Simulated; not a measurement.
`BC(=C)O[SiH2]F` + `NC[TeH]` → `BNC[TeH]` + `C=CO[SiH2]F`  (ligand exchange at a B–C bond)

Computed with an electronic-structure code on PBE0-D4/def2-TZVP structures; ΔE is electronic, products minus reactants. CBS: MP2 limit from def2 TZ/QZ plus the TZ coupled-cluster correction, frozen cores. DFT in def2-TZVPP. B3LYP here is the variant with VWN-RPA as its local correlation; programs differ in this. def2 core potentials past Kr. For Te outer-core shells are correlated without core-valence functions, which leaves a few kJ/mol of doubt a bond. One conformer a species, not always the lowest.

Problem. Is it downhill or uphill in electronic energy at CCSD(T)/CBS, and by how much? (Estimate.)

Solution. Computed: Downhill: ΔE = -138.1 kJ/mol.

Problem. What do these levels give: B3LYP-D4, ωB97X-V, ωB97M-V, PBE, PBE0, B3LYP, HF/def2-TZVPP, CCSD(T)/def2-TZVPP, HF/def2-QZVPP, MP2/def2-QZVPP, SCS-MP2/def2-QZVPP, MP2/CBS(def2)? (Estimate.)

Solution. The program gave: B3LYP-D4 -140.5, ωB97X-V -137.8, ωB97M-V -139.0, PBE -140.7, PBE0 -139.3, B3LYP -143.1, HF/def2-TZVPP -136.2, CCSD(T)/def2-TZVPP -140.3, HF/def2-QZVPP -136.1, MP2/def2-QZVPP -141.3, SCS-MP2/def2-QZVPP -140.0, MP2/CBS(def2) -140.4 kJ/mol.

Largest T1 diagnostic among the species: 0.012.

In def2-TZVPP, CCSD(T) changes the Hartree–Fock value by −4.1 kJ/mol (the triples alone add −0.0 kJ/mol) and MP2 changes it by −6.4 kJ/mol.

Wall-clock times of runs on species here (8 to 12 atoms): PBE0-D4/def2-TZVPP single point (4 runs), 2.2 to 2.9 s each on 2 to 4 threads; B97M-V/def2-TZVPP single point, 9.5 s on 2 threads; MP2/def2-QZVPP single point (4 runs), 16 to 26 s each on 2 to 4 threads; CCSD(T)/def2-TZVPP single point (4 runs), 78 s to 3.8 min each on 2 to 4 threads. They ran on Arm Neoverse V1 or Arm Neoverse V2. The hosts were shared, and the program was a development build.
